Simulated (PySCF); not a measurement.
Here is a job for PySCF.
```python
from pyscf import gto, scf, dft

mol = gto.Mole()
mol.atom = '''
    N    -0.000000   -0.000000   -1.070589
    P     0.000000    0.000000    0.380437
    H     0.000000    0.000000    1.787577
'''
mol.basis = '6-311g**'
mol.charge = 1
mol.spin = 0
mol.verbose = 4
mol.build()

mf = dft.RKS(mol)
mf.xc = 'b97m_v'
mf = mf.density_fit(auxbasis='def2-universal-jkfit')
mf.kernel()
```

Q: What does this run give for the HOMO energy, Mulliken (on the basis functions themselves) charges in atom order, number of basis functions, total energy, nuclear repulsion energy, HOMO-LUMO gap?

A: 
```
Property                                                                                 Value
------------------------------------------------------------------  --------------------------
HOMO energy                                                                          -16.77 eV
Mulliken (on the basis functions themselves) charges in atom order  N1 -0.12, P2 0.88, H3 0.24
number of basis functions                                                                   50
total energy                                                                      -396.1496 Eh
nuclear repulsion energy                                                            45.2296 Eh
HOMO-LUMO gap                                                                          5.51 eV
```

Q: Roughly what does it cost on one core?

A: around 30 core-seconds (rough).
